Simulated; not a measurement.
A set of 12 reactions (substitution), with CCSD(T)/CBS values in kJ/mol:

```
                                                                       reaction     ΔE
                `[CH3][GeH2][C](=O)O` + `CC=N` → `C/C=N/C(=O)O` + `[CH3][GeH3]`   -5.7
`[BH2][GaH][O]CC` + `C[NH][GaH][CH3]` → `CC[N](C)[GaH][CH3]` + `[BH2][GaH][OH]`  -22.8
            `C=CB[SiH2][SiH3]` + `CN[SiH3]` → `C=CN(C)[SiH3]` + `B[SiH2][SiH3]`   51.1
                                         `CCCCCCCBr` + HBr → `CCCCBr` + `CCCBr`    5.6
   `CC(F)[SiH2]F` + `[CH3][In]([OH])[Cl]` → `C[O][In]([CH3])[Cl]` + `FC[SiH2]F`   67.3
                                  `C=NCN[SiH3]` + CH₃NH₂ → `C=NCNC` + `N[SiH3]`  -14.9
                          `OB([SiH3])CI` + `O[SiH3]` → `[SiH3]OCI` + `OB[SiH3]`  109.0
                              `FC[CH](Cl)[GeH3]` + HI → `FCI` + `Cl[CH2][GeH3]`   23.6
                                         `OCC=S` + `C[SeH]` → `C[Se]CC=S` + H₂O  -58.3
        `[CH3][GeH2][TeH]` + `CN[Si](N)(F)F` → `CN[Si](F)(F)NC` + `[GeH3][TeH]`   78.8
                                         `O=C(O)O` + H₂Se → `O=C(O)[SeH]` + H₂O   20.6
                             `CC(=S)[O][GeH3]` + NH₃ → `CC(N)=S` + `[OH][GeH3]`  -36.5
```

Isolated molecules relaxed with PBE0-D4/def2-TZVP; ΔE leaves out vibrations. CBS: MP2 limit from def2 TZ/QZ plus the TZ coupled-cluster correction, frozen cores. This one scheme is used for every species. DFT in def2-TZVPP. Elements past krypton have def2 core potentials. For Br, Ga, Ge, I, In, Se, Te outer-core shells are correlated without core-valence functions, which leaves a few kJ/mol of doubt a bond. Scalar relativity is left out up to krypton. One conformer a species, not always the lowest.

(1) Give the mean, mean absolute and largest difference (level minus CCSD(T)/CBS, kJ/mol) for: PBE-D4, PBE0-D4, ωB97M-V, B2PLYP, PBE, r2SCAN, HF/def2-TZVPP, MP2/def2-TZVPP, SCS-MP2/def2-TZVPP, CCSD/def2-TZVPP, HF/def2-QZVPP, MP2/def2-QZVPP, SCS-MP2/def2-QZVPP, HF/CBS(def2). (Best estimate.)

The largest T1 diagnostic in the set is 0.016, for `CC(N)=S` (customary mark 0.02).

CCSD(T)/CBS is a level of theory with its own doubt, and the functionals carry their triple-zeta basis error, so these figures describe this set and don't rank the functionals.

Results:

(1) The calculation gave: 
| level | mean | mean absolute | largest |
| --- | --- | --- | --- |
| PBE-D4 | -2.7 | 5.1 | 11.5 |
| PBE0-D4 | -1.0 | 5.2 | 12.4 |
| ωB97M-V | 1.0 | 4.7 | 15.1 |
| B2PLYP | -1.3 | 5.6 | 12.9 |
| PBE | -2.5 | 7.2 | 19.6 |
| r2SCAN | -1.3 | 6.2 | 16.1 |
| HF/def2-TZVPP | 0.8 | 15.5 | 38.1 |
| MP2/def2-TZVPP | -0.6 | 3.2 | -8.2 |
| SCS-MP2/def2-TZVPP | -0.6 | 1.4 | -2.8 |
| CCSD/def2-TZVPP | 1.5 | 3.9 | 11.5 |
| HF/def2-QZVPP | 0.5 | 15.5 | 37.1 |
| MP2/def2-QZVPP | -1.2 | 3.8 | -11.9 |
| SCS-MP2/def2-QZVPP | -1.2 | 1.2 | -3.2 |
| HF/CBS(def2) | 0.4 | 15.5 | 37.0 |

Wall times of runs on species here (2 to 23 atoms): PBE-D4/def2-TZVPP single point (47 runs), 0.25 to 12 s each on 2 to 4 threads, plus one NVIDIA H100 GPU for 5 of the runs; B97M-V/def2-TZVPP single point (33 runs), 0.55 to 14 s each on 2 to 4 threads, plus one NVIDIA H100 GPU for 3 of the runs; CCSD(T)/def2-QZVPP single point (7 runs), 1.4 to 49 s each on 2 to 4 threads; MP2/def2-QZVPP single point (40 runs), 3.4 to 69 s each on 2 to 4 threads, plus one NVIDIA H100 GPU for 6 of the runs; PBE0-D4/def2-TZVP relaxation (47 runs), 0.8 s to 2.4 min each on 2 to 4 threads, plus one NVIDIA H100 GPU for 6 of the runs; PBE0-D4/def2-TZVP vibrational analysis (31 runs), 0.8 s to 4.2 min each on 2 to 4 threads, plus one NVIDIA H100 GPU for one of the runs. They ran on various AMD EPYC, Arm Neoverse and Intel Xeon processors (where recorded). Some hosts and some GPUs were shared, and the program was a development build.
